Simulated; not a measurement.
Values are calculated unless marked as measured or tabulated.
The francium ion Fr+, configuration [Rn] (the NIST ground configuration).

Level of theory: Dirac Kohn-Sham, PBEsol, spin-unpolarised, spherical densities, finite nucleus; Fermi nuclear charge, rms radius 5.6951 fm (a radial shooting solver on a logarithmic mesh with Libxc functionals).

Energy parts (eV):
| part | energy |
|---|---|
| total | -661564.02 |
| kinetic | 787482.78 |
| electron-nucleus | -1687881.36 |
| Hartree | 250439.44 |
| exchange-correlation | -11604.88 |

Orbitals (lengths in bohr, moments of r in powers of bohr; r(90%) holds 90 % of the orbital's charge):
orbital,occ.,eigenvalue (eV),r(90%),small-component weight
1s1/2,2,-101072.7,0.0273,1.12e-01
2s1/2,2,-18477.87,0.0969,2.61e-02
2p1/2,2,-17798.39,0.0843,2.62e-02
2p3/2,4,-14891.17,0.0970,2.26e-02
3s1/2,2,-4560.893,0.236,8.87e-03
3p1/2,2,-4249.599,0.228,8.83e-03
3p3/2,4,-3590.013,0.251,7.78e-03
3d3/2,4,-3081.816,0.226,7.67e-03
3d5/2,6,-2944.300,0.233,7.40e-03
4s1/2,2,-1106.669,0.502,3.14e-03
4p1/2,2,-968.4504,0.507,3.04e-03
4p3/2,4,-801.4969,0.557,2.64e-03
4d3/2,4,-577.1172,0.572,2.43e-03
4d5/2,6,-546.0453,0.588,2.33e-03
4f5/2,6,-252.6157,0.618,1.98e-03
4f7/2,8,-244.9954,0.626,1.94e-03
5s1/2,2,-225.7886,1.06,9.34e-04
5p1/2,2,-174.9148,1.13,8.44e-04
5p3/2,4,-139.0519,1.25,7.11e-04
5d3/2,4,-65.4970,1.50,5.24e-04
5d5/2,6,-60.5232,1.55,4.95e-04
6s1/2,2,-33.5546,2.53,1.92e-04
6p1/2,2,-20.8451,2.98,1.41e-04
6p3/2,4,-16.2034,3.39,1.09e-04

The highest occupied level is 6p3/2 at -16.203 eV. The electron density at the nucleus is 4.081e+06 e/bohr^3. Summed over all electrons, <r^2> = 65.26 bohr^2, which gives a Langevin (diamagnetic) susceptibility term of -51.7 x 10^-6 cm^3/mol.

Cost: the calculation behind this needed 0.22 s of wall time on one thread (processor not recorded).
